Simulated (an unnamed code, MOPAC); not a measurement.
System: H3O, net charge 0, doublet state. SMILES: O.[H]

Atoms: O1, H2, H3, H4. Bonds: O1-H2, O1-H3.

Bond lengths (Å) and angles (degrees) optimised at PM3 with MOPAC; MNDO with MOPAC; HF/STO-3G with the unnamed code; HF/3-21G with the unnamed code; B3LYP/6-31G* with the unnamed code; MP2/6-31G* with the unnamed code, each started from the B3LYP-D3(BJ)/def2-TZVP structure (unnamed code) of the last column. A row stands for all coordinates that are equal there. 6-31G* holds six Cartesian d functions. No wavenumbers were computed at MNDO, HF/STO-3G, MP2/6-31G*, so these may be saddle points.

| coordinate | PM3 | MNDO | HF/STO-3G | HF/3-21G | B3LYP/6-31G* | MP2/6-31G* | B3LYP-D3(BJ)/def2-TZVP |
|---|---|---|---|---|---|---|---|
| O1-H2 | 0.958 | 0.943 | 0.989 | 0.967 | 0.970 | 0.969 | 0.964 |
| O1-H3 | 0.951 | 0.943 | 0.989 | 0.967 | 0.969 | 0.969 | 0.963 |
| H2-O1-H3 | 107.6 | 106.8 | 100.0 | 107.7 | 103.6 | 104.0 | 105.2 |

Mean signed difference of all 2 bond lengths from B3LYP-D3(BJ)/def2-TZVP: PM3 -0.009 Å, MNDO -0.020 Å, HF/STO-3G 0.026 Å, HF/3-21G 0.003 Å, B3LYP/6-31G* 0.006 Å, MP2/6-31G* 0.005 Å.
